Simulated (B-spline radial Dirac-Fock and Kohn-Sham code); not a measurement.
# Radiative decay of the M5 hole in Es⁺

System: einsteinium as Es⁺ in the configuration [Rn] 5f11 7s1.

Model: a relativistic independent-particle model: LDA orbitals of the hole state, radiative multipoles to third order, Auger rates from the Coulomb interaction with a continuum orbital, Dirac-Fock energies. Program: a radial finite-basis atomic code.

```tsv
line	multipole	energy (eV)	width (meV)	share (%)
Mζ1 (M5-N3)	E1	3030.7	6.88	2.52
Mα2 (M5-N6)	E1	–	11.9	4.34
Mα1 (M5-N7)	E1	–	232	85.1
M5-O3	E1	4102.2	1.69	0.617
M5-P3	E1	4349.7	0.248	0.0909
M5-O6	E1	4366.7	0.988	0.362
M5-O7	E1	4368.6	19.0	6.97
```

The listed lines hold 100.0 % of the radiative rate. A dash stands for an energy that rests on an unreliable hole state. The radiative width is 0.273 eV in the length form and 0.274 eV in the velocity form; the two differ because the transition energies are not eigenvalue differences of the potential that gave the orbitals.

Values without a named source are computed, but for edge energies of neutral atoms, which are taken from tables.
